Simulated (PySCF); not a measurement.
C6H10GeNP.
Geometry (PBE0-D3(BJ)/def2-SVP, Å), atoms numbered from 1 in this order:
```
atom  x, y, z in Å
Ge1   -1.7003   -1.5013   -0.0716
N2    -1.0344    0.1824   -0.5829
C3    -1.8338    1.1819   -1.0831
C4    -1.1545    2.3416   -1.3452
P5     0.5667    2.1907   -0.9621
C6     0.2780    0.5568   -0.4576
C7     1.2692   -0.4203    0.0465
C8     2.4865    0.0520    0.7812
C9     1.4181   -0.6740    1.5329
H10   -1.4896   -1.6829    1.4349
H11   -3.1887   -1.4447   -0.4354
H12   -0.9618   -2.5807   -0.8723
H13   -2.8986    0.9879   -1.2227
H14   -1.6379    3.2341   -1.7441
H15    1.4248   -1.2955   -0.5985
H16    3.4306   -0.4606    0.5843
H17    2.5809    1.1286    0.9448
H18    0.7807   -0.0905    2.2022
H19    1.6084   -1.6997    1.8603
```

All values: PBE0/pcSseg-1 (PySCF, non-relativistic), on one gas-phase PBE0-D3(BJ)/def2-SVP geometry that isn't relaxed in the solvent. The solvent is an IEF-PCM continuum (van der Waals radii × 1.2). Only the electrostatic response of the medium enters. Spin–orbit coupling is left out although an atom past zinc is present.

```
run  E − E(gas) (kcal/mol)  HOMO (eV)  HOMO–LUMO gap (eV)  dipole (D)
gas                   0.00      -6.04                5.80        3.73
  P                  -5.25      -6.26                5.82        5.48
  Q                  -3.63      -6.17                5.82        4.92
```

Q: The runs were made in chloroform and dimethylsulfoxide. Which run belongs to which solvent?

A: P = dimethylsulfoxide, Q = chloroform. The dielectric constants are 4.711 (chloroform), 46.83 (dimethylsulfoxide), and the energy falls further as ε rises. In this model the ground state sees the solvent through ε alone.

Q: How constant is the ratio of the lowering to (ε − 1)/(2ε + 1)?

A: 
```csv
solvent,(ε − 1)/(2ε + 1),E − E(gas) (kcal/mol),ratio (kcal/mol),polarisation term (kcal/mol)
chloroform,0.356,-3.63,-10.2,-4.30
dimethylsulfoxide,0.484,-5.25,-10.8,-6.71
```

The ratio changes by +6.5 % in size from chloroform to dimethylsulfoxide. The polarisation term is half the interaction of the solute with the induced surface charges.

Time and hardware: 3 timed runs behind this (PBE0/pcSseg-1 NMR shielding; inputs of 19 atoms) took 50 to 52 s of wall time each, on one thread of Arm Neoverse V2. The hosts were shared with other jobs.
